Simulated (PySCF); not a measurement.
C4H14B2, singlet, geometry from GFN2-xTB; TPSS/6-31G* (PySCF).

Input for PySCF:
```python
from pyscf import gto, scf, dft

mol = gto.Mole()
mol.atom = '''
    B     0.922987   -0.012720   -0.000724
    B    -0.922987    0.012720    0.000724
    H     0.013216    0.959393   -0.006688
    C     1.767173   -0.014849    1.361971
    H     2.405765   -0.893964    1.430934
    H     1.148190   -0.000090    2.255862
    H     2.429751    0.847219    1.418795
    C     1.764772   -0.033825   -1.364742
    H     2.403253   -0.913823   -1.422587
    H     2.427238    0.827361   -1.434726
    H     1.144216   -0.031501   -2.257661
    H    -0.013216   -0.959393    0.006688
    C    -1.764772    0.033825    1.364742
    H    -2.427238   -0.827361    1.434726
    H    -2.403253    0.913823    1.422587
    H    -1.144216    0.031501    2.257661
    C    -1.767173    0.014849   -1.361971
    H    -2.429751   -0.847219   -1.418795
    H    -1.148190    0.000090   -2.255862
    H    -2.405765    0.893964   -1.430934
'''
mol.basis = '6-31g*'
mol.charge = 0
mol.spin = 0
mol.verbose = 4
mol.build()

mf = dft.RKS(mol)
mf.xc = 'tpss'
mf.kernel()
```

The log (banner, timings and long lists left out):

```
PySCF version 2.14.0

[INPUT] verbose = 4
[INPUT] num. atoms = 20
[INPUT] num. electrons = 48
[INPUT] charge = 0
[INPUT] spin (= nelec alpha-beta = 2S) = 0
[INPUT] symmetry False subgroup None
[INPUT] Mole.unit = angstrom
[INPUT] Symbol           X                Y                Z      unit          X                Y                Z       unit  Magmom
[INPUT]  1 B      0.922987000000  -0.012720000000  -0.000724000000 AA    1.744192646534  -0.024037316304  -0.001368161714 Bohr   0.0
[INPUT]  2 B     -0.922987000000   0.012720000000   0.000724000000 AA   -1.744192646534   0.024037316304   0.001368161714 Bohr   0.0
[INPUT]  3 H      0.013216000000   0.959393000000  -0.006688000000 AA    0.024974620462   1.812990015825  -0.012638488321 Bohr   0.0
[INPUT]  4 C      1.767173000000  -0.014849000000   1.361971000000 AA    3.339472984726  -0.028060543224   2.573752179600 Bohr   0.0
[INPUT]  5 H      2.405765000000  -0.893964000000   1.430934000000 AA    4.546236970064  -1.689347125221   2.704073362328 Bohr   0.0
[INPUT]  6 H      1.148190000000  -0.000090000000   2.255862000000 AA    2.169764638964  -0.000170075351   4.262961354814 Bohr   0.0
[INPUT]  7 H      2.429751000000   0.847219000000   1.418795000000 AA    4.591563940888   1.601011877528   2.681133976902 Bohr   0.0
[INPUT]  8 C      1.764772000000  -0.033825000000  -1.364742000000 AA    3.334935752301  -0.063919986163  -2.578988610691 Bohr   0.0
[INPUT]  9 H      2.403253000000  -0.913823000000  -1.422587000000 AA    4.541489978039  -1.726875196328  -2.688299818367 Bohr   0.0
[INPUT] 10 H      2.427238000000   0.827361000000  -1.434726000000 AA    4.586815059137   1.563485696146  -2.711239203793 Bohr   0.0
[INPUT] 11 H      1.144216000000  -0.031501000000  -2.257661000000 AA    2.162254867345  -0.059528262650  -4.266360972112 Bohr   0.0
[INPUT] 12 H     -0.013216000000  -0.959393000000   0.006688000000 AA   -0.024974620462  -1.812990015825   0.012638488321 Bohr   0.0
[INPUT] 13 C     -1.764772000000   0.033825000000   1.364742000000 AA   -3.334935752301   0.063919986163   2.578988610691 Bohr   0.0
[INPUT] 14 H     -2.427238000000  -0.827361000000   1.434726000000 AA   -4.586815059137  -1.563485696146   2.711239203793 Bohr   0.0
[INPUT] 15 H     -2.403253000000   0.913823000000   1.422587000000 AA   -4.541489978039   1.726875196328   2.688299818367 Bohr   0.0
[INPUT] 16 H     -1.144216000000   0.031501000000   2.257661000000 AA   -2.162254867345   0.059528262650   4.266360972112 Bohr   0.0
[INPUT] 17 C     -1.767173000000   0.014849000000  -1.361971000000 AA   -3.339472984726   0.028060543224  -2.573752179600 Bohr   0.0
[INPUT] 18 H     -2.429751000000  -0.847219000000  -1.418795000000 AA   -4.591563940888  -1.601011877528  -2.681133976902 Bohr   0.0
[INPUT] 19 H     -1.148190000000   0.000090000000  -2.255862000000 AA   -2.169764638964   0.000170075351  -4.262961354814 Bohr   0.0
[INPUT] 20 H     -2.405765000000   0.893964000000  -1.430934000000 AA   -4.546236970064   1.689347125221  -2.704073362328 Bohr   0.0

nuclear repulsion = 222.667934757925
number of shells = 64
number of NR pGTOs = 218
number of NR cGTOs = 112
basis = 6-31g*
ecp = {}

******** <class 'pyscf.dft.rks.RKS'> ********
method = RKS
initial guess = minao
damping factor = 0
level_shift factor = 0
DIIS = <class 'pyscf.scf.diis.CDIIS'>
diis_start_cycle = 1
diis_space = 8
diis_damp = 0
SCF conv_tol = 1e-09
SCF conv_tol_grad = None
SCF max_cycles = 50
direct_scf = True
direct_scf_tol = 1e-13
XC library pyscf.dft.libxc version 7.1.2
    S. Lehtola, C. Steigemann, M. J. T. Oliveira, and M. A. L. Marques,  SoftwareX 7, 1–5 (2018)
XC functionals = tpss
    J. Tao, J. P. Perdew, V. N. Staroverov, and G. E. Scuseria,  Phys. Rev. Lett. 91, 146401 (2003)
    J. P. Perdew, J. Tao, V. N. Staroverov, and G. E. Scuseria,  J. Chem. Phys. 120, 6898 (2004)
    J. Tao, J. P. Perdew, V. N. Staroverov, and G. E. Scuseria,  Phys. Rev. Lett. 91, 146401 (2003)
    J. P. Perdew, J. Tao, V. N. Staroverov, and G. E. Scuseria,  J. Chem. Phys. 120, 6898 (2004)
radial grids:
    Treutler-Ahlrichs [JCP 102, 346 (1995); DOI:10.1063/1.469408] (M4) radial grids

becke partition: Becke, JCP 88, 2547 (1988); DOI:10.1063/1.454033
pruning grids: <function nwchem_prune>
grids dens level: 3
symmetrized grids: False
atomic radii adjust function: <function treutler_atomic_radii_adjust>
small_rho_cutoff = 0
Set gradient conv threshold to 3.16228e-05
Initial guess from minao.
tot grids = 221880
init E= -210.469847903613
  HOMO = -0.372222609269113  LUMO = -0.0998179625994329  gap/eV = 7.41251
cycle= 1 E= -210.468543485782  delta_E= 0.0013  |g|= 0.741  |ddm|= 3.56
  HOMO = -0.146430766168931  LUMO = 0.0400234049285269  gap/eV = 5.07368
cycle= 2 E= -210.367906935869  delta_E= 0.101  |g|= 0.945  |ddm|= 1.67
  HOMO = -0.253394298236035  LUMO = -0.016239469224975  gap/eV = 6.45331
cycle= 3 E= -210.620245006598  delta_E= -0.252  |g|= 0.022  |ddm|= 0.971
  HOMO = -0.254098929525945  LUMO = -0.0173783408216051  gap/eV = 6.44150
cycle= 4 E= -210.620343933801  delta_E= -9.89e-05  |g|= 0.0125  |ddm|= 0.0465
  HOMO = -0.252733453570213  LUMO = -0.0154199665294792  gap/eV = 6.45763
cycle= 5 E= -210.620391003656  delta_E= -4.71e-05  |g|= 0.00312  |ddm|= 0.0234
  HOMO = -0.253078932940595  LUMO = -0.0159717307366263  gap/eV = 6.45202
cycle= 6 E= -210.620394163254  delta_E= -3.16e-06  |g|= 0.000403  |ddm|= 0.00569
  HOMO = -0.25309462521953  LUMO = -0.0159714939400084  gap/eV = 6.45245
cycle= 7 E= -210.620394207532  delta_E= -4.43e-08  |g|= 7.9e-05  |ddm|= 0.000645
  HOMO = -0.25310677250207  LUMO = -0.0159840707510561  gap/eV = 6.45244
cycle= 8 E= -210.620394209528  delta_E= -2e-09  |g|= 5.71e-06  |ddm|= 0.000125
  HOMO = -0.253106481349724  LUMO = -0.0159827395157457  gap/eV = 6.45247
cycle= 9 E= -210.620394209539  delta_E= -1.1e-11  |g|= 6.14e-07  |ddm|= 1.16e-05
  HOMO = -0.253106403919253  LUMO = -0.0159827776249881  gap/eV = 6.45246
Extra cycle  E= -210.620394209539  delta_E= -2.84e-13  |g|= 2.73e-07  |ddm|= 1.48e-06
converged SCF energy = -210.620394209539
```
